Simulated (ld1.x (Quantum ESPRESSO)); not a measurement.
## Transferability test, TM potential for magnesium

| Property | Result |
| --- | --- |
| Element | Mg |
| Generator | ld1.x (Quantum ESPRESSO) 7.5 |
| Type | norm-conserving Troullier–Martins (Kleinman–Bylander form) |
| Functional | PBE |
| Relativity | non-relativistic |
| Frozen core | [He] |
| Valence charge | 10 |
| Reference configuration | 2s2 2p6 3s1.5 3p0 (charge +0.5) |
| Partial waves | 2s (bound): rc 0.75 bohr; 2p (bound): rc 0.70 bohr |
| Local potential | all-electron potential smoothed inside 0.60 bohr (lloc = -1) |
| Core correction | Bessel-smoothed model core, default radius (core density twice the valence density) |

Occupied shells without a wave of their own: 3s. They enter only through the test configuration that unscreens the potential, and ld1.x also counts them in the model core charge.

Energies are relative to the spin-unpolarised reference configuration 2s2 2p6 3s1.5 3p0; without spin polarisation the order of configurations can differ from experiment.

ld1.x takes every shell without a wave as core, so the model core holds the 3s electrons as well and exchange and correlation see them twice. This cancels in the reference configuration, but the file is broken for other ones, and its errors say nothing about a proper core correction.

| valence configuration | charge | ΔE all-electron (eV) | error AE − PS (meV) |
| --- | --- | --- | --- |
| 2s2 2p6 3s2 3p0 | 0 | -3.140 | -27 |
| 2s2 2p6 3s1 3p0 | +1 | 4.809 | -63 |
| 2s2 2p6 3s0 3p0 | +2 | 19.811 | -627 |
| 2s2 2p6 3s0 3p1 | +1 | 9.154 | -109 |
| 2s2 2p6 3s1 3p1 | 0 | 0.336 | -70 |
| 2s2 2p6 3s0 3p2 | 0 | 4.009 | -167 |
| 2s1 2p6 3s2 3p0 | +1 | 88.021 | -23 |

Levels in the configuration 2s2 2p6 3s2 3p0:

```tsv
level	all-electron (eV)	pseudo (eV)
2s	-79.552	-79.506
2p	-46.656	-46.610
3s	-4.699	-4.580
```

Timing: the run behind this took 0.94 s of wall time on one thread (processor not recorded).
